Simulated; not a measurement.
All-electron atom: Ge II in [Ar] 3d10 4s1 4p1 5s1 (not the ground configuration). Method: scalar-relativistic Kohn-Sham, exchange-only PBE, spin-polarised, spherical densities, finite nucleus; open shells are filled with parallel spins first; Fermi nuclear charge, rms radius 4.0742 fm; computed with a radial shooting solver on a logarithmic mesh with Libxc functionals.

Local quantities along the radius. ELF = 1/(1 + alpha^2) is the electron localisation function; alpha = (tau - tau_W)/tau_unif compares the Pauli kinetic energy density with that of the uniform gas (summed over spins); s = |grad rho|/(2 (3 pi^2)^(1/3) rho^(4/3)) is the reduced gradient; r v_xc is r times the local exchange-correlation potential of spin up (hartree bohr). tau is taken from the large components.

| r (bohr) | ELF | alpha | s | r v_xc |
|---|---|---|---|---|
| 0.00211 | 1.000 | 0.01837 | 0.5124 | -0.09933 |
| 0.002814 | 1.000 | 0.01894 | 0.4849 | -0.1163 |
| 0.003783 | 1.000 | 0.02014 | 0.4677 | -0.1394 |
| 0.005046 | 1.000 | 0.02216 | 0.4603 | -0.1685 |
| 0.006784 | 0.999 | 0.02559 | 0.4618 | -0.2060 |
| 0.009121 | 0.999 | 0.03132 | 0.4731 | -0.2518 |
| 0.01216 | 0.998 | 0.04099 | 0.4949 | -0.3040 |
| 0.01636 | 0.996 | 0.05952 | 0.5311 | -0.3633 |
| 0.02181 | 0.991 | 0.09655 | 0.5835 | -0.4219 |
| 0.02933 | 0.967 | 0.1848 | 0.6574 | -0.4751 |
| 0.03943 | 0.854 | 0.4136 | 0.7392 | -0.5120 |
| 0.05259 | 0.528 | 0.9447 | 0.7546 | -0.5300 |
| 0.07071 | 0.294 | 1.551 | 0.5603 | -0.5444 |
| 0.09431 | 0.415 | 1.187 | 0.3196 | -0.6353 |
| 0.1268 | 0.712 | 0.6360 | 0.3225 | -0.7842 |
| 0.1705 | 0.795 | 0.5079 | 0.4839 | -0.8637 |
| 0.2274 | 0.561 | 0.8848 | 0.6604 | -0.8346 |
| 0.3057 | 0.229 | 1.834 | 0.4824 | -0.7690 |
| 0.4077 | 0.475 | 1.050 | 0.2101 | -0.9404 |
| 0.5481 | 0.756 | 0.5678 | 0.3454 | -1.100 |
| 0.737 | 0.734 | 0.6021 | 0.5887 | -1.065 |
| 0.9829 | 0.481 | 1.040 | 0.8877 | -0.9024 |
| 1.322 | 0.219 | 1.887 | 1.086 | -0.7678 |
| 1.763 | 0.334 | 1.411 | 1.053 | -0.7570 |
| 2.37 | 0.391 | 1.249 | 1.329 | -0.6886 |
| 3.186 | 0.108 | 2.879 | 1.310 | -0.5989 |
| 4.249 | 0.374 | 1.294 | 0.8742 | -0.6270 |
| 5.713 | 0.951 | 0.2281 | 1.695 | -0.5541 |
| 7.62 | 0.996 | 0.06117 | 3.813 | -0.4668 |
| 10.24 | 0.999 | 0.02519 | 11.73 | -0.3490 |
| 13.77 | 1.000 | 0.01850 | 55.62 | -0.1156 |

On this mesh the ELF has minima near r = 0.071, 0.31, 1.3, 3.2 bohr, which separate the shells, and maxima near 0.17 (0.79), 0.63 (0.77), 2.1 (0.44).

The calculation behind this needed 0.28 s on one thread of Arm Neoverse N1. The host was shared with other jobs, which can slow a run.
